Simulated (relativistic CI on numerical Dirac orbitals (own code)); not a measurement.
## Ds X: q coefficients and field-shift factors

Method of calculation: Dirac-Coulomb-Breit CI, KLI orbitals optimised for each configuration, derivatives by finite differences, unscaled Slater integrals, QED left out (own radial code, finite nucleus).

CI space (outside the closed core [Xe] 4f14 5d10 5f14 6s2): 6p6.6d, 6p6.7s, 6p6.6f, 6p6.7p, 6p5.6d2, 6p6.7d, 6p5.6d.6f. Double excitations out of closed p, d and f shells are left out; levels of such configurations are missing from the list, as are those of other unlisted configurations, and high levels can miss mixing partners.

With x = (α/α₀)² − 1 an excitation energy changes as ω = ω₀ + qx; K = 2q/ω₀ is the relative enhancement. Terms are leading LS components, so labels can repeat. The field-shift factor is F = δν/δ⟨r²⟩ for the transition from the lowest level.

Lowest level 6p6.6d 2D_3/2.

| Level | ω₀ (cm⁻¹) | q (cm⁻¹) | K | F (GHz/fm²) |
| --- | --- | --- | --- | --- |
| 6p6.6d 2D_5/2 | 31655 | 25510 | 1.61 | 37.5 |
| 6p6.7s 2S_1/2 | 131159 | -227700 | -3.47 | 1690 |
| 6p6.7p 2P°_1/2 | 235091 | -189200 | -1.61 | 450 |
| 6p6.7p 2P°_3/2 | 325715 | -32520 | -0.2 | 174 |
| 6p5.6d2 4D°_1/2 | 356355 | 20750 | 0.116 | 138 |
| 6p5.6d2 4D°_3/2 | 357236 | 17790 | 0.0996 | 137 |
| 6p5.6d2 4F°_5/2 | 366325 | 18840 | 0.103 | 141 |
| 6p5.6d2 4G°_7/2 | 372831 | 17200 | 0.0923 | 138 |
| 6p6.6f 2F°_5/2 | 381367 | 29810 | 0.156 | 167 |
| 6p6.6f 2F°_5/2 | 388605 | 21410 | 0.11 | 166 |
| 6p6.6f 2F°_7/2 | 388674 | 29260 | 0.151 | 168 |
| 6p5.6d2 4P°_3/2 | 389769 | 22190 | 0.114 | 143 |
| 6p5.6d2 4G°_9/2 | 393277 | 42120 | 0.214 | 174 |
| 6p6.6f 2F°_7/2 | 397876 | 30100 | 0.151 | 176 |
| 6p5.6d2 2D°_3/2 | 398548 | 42490 | 0.213 | 172 |
| 6p5.6d2 2F°_5/2 | 400012 | 41470 | 0.207 | 174 |
| 6p5.6d2 4G°_11/2 | 402546 | 45420 | 0.226 | 181 |
| 6p5.6d2 2G°_7/2 | 407832 | 40500 | 0.199 | 178 |
| 6p5.6d2 4P°_1/2 | 411601 | 43430 | 0.211 | 173 |
| 6p5.6d2 2F°_7/2 | 416970 | 41860 | 0.201 | 178 |
| 6p5.6d2 2D°_5/2 | 419148 | 42670 | 0.204 | 181 |
| 6p5.6d2 2D°_3/2 | 421865 | 41880 | 0.199 | 176 |
| 6p5.6d2 2G°_9/2 | 422443 | 46680 | 0.221 | 185 |

At this charge energies of transitions that change n are usually good to better than 1 %, and those within a shell (Δn = 0) to a few per cent. Levels and lines within the n = 5 or 6 shells can be off by up to 10 % or somewhat more, and those that change n by about 2 %, since core polarisation is missing.
